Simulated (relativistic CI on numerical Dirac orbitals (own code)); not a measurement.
## Slater and spin-orbit integrals, Rf99+

These numbers are calculated, not measured: Dirac-Coulomb-Breit CI, separate exchange-only KLI orbitals for each configuration, QED by a radiative potential, unscaled Slater integrals (own radial code, finite nucleus).

Slater integrals F^k, G^k are unscaled and averaged over j, outside the closed core 1s2; ζ comes from projecting the Hamiltonian with its Breit term on Σ l·s of the shell.

- 2s2 2p: ζ(2p) = 4.1104e+07 cm⁻¹; <r>(2p) = 0.04278, <r^2>(2p) = 0.002286 (bohr units).
- 2s 2p2: F^2(2p,2p) = 2.1039e+06, G^1(2s,2p) = 2.3898e+06, ζ(2p) = 4.1092e+07 cm⁻¹; <r>(2s) = 0.04489, <r^2>(2s) = 0.002456, <r>(2p) = 0.04278, <r^2>(2p) = 0.002287 (bohr units).
- 2p3: F^2(2p,2p) = 2.1026e+06, ζ(2p) = 4.108e+07 cm⁻¹; <r>(2p) = 0.04281, <r^2>(2p) = 0.00229 (bohr units).

Averages of the first 10 configurations, taken without configuration mixing, which lowers the lowest level and can move excited configurations by several eV; other configurations of the list can lie among them:

| Configuration | Parity | States | Average energy above the lowest level (eV) |
| --- | --- | --- | --- |
| 2s2 2p | odd | 6 | 5096.7 |
| 2s 2p2 | even | 30 | 10625.7 |
| 2p3 | odd | 20 | 16257.2 |
| 2s2 3s | even | 2 | 25008.7 |
| 2s2 3p | odd | 6 | 26666.2 |
| 2s2 3d | even | 10 | 27797.8 |
| 2p2 3s | even | 30 | 36090.5 |
| 2p2 3p | odd | 90 | 37722.6 |
| 2p2 3d | even | 150 | 38857.2 |
| 2s 2p 3s | odd | 24 | 30498.2 |

Time and hardware: the run behind this took 0.82 s on one thread (processor not recorded).
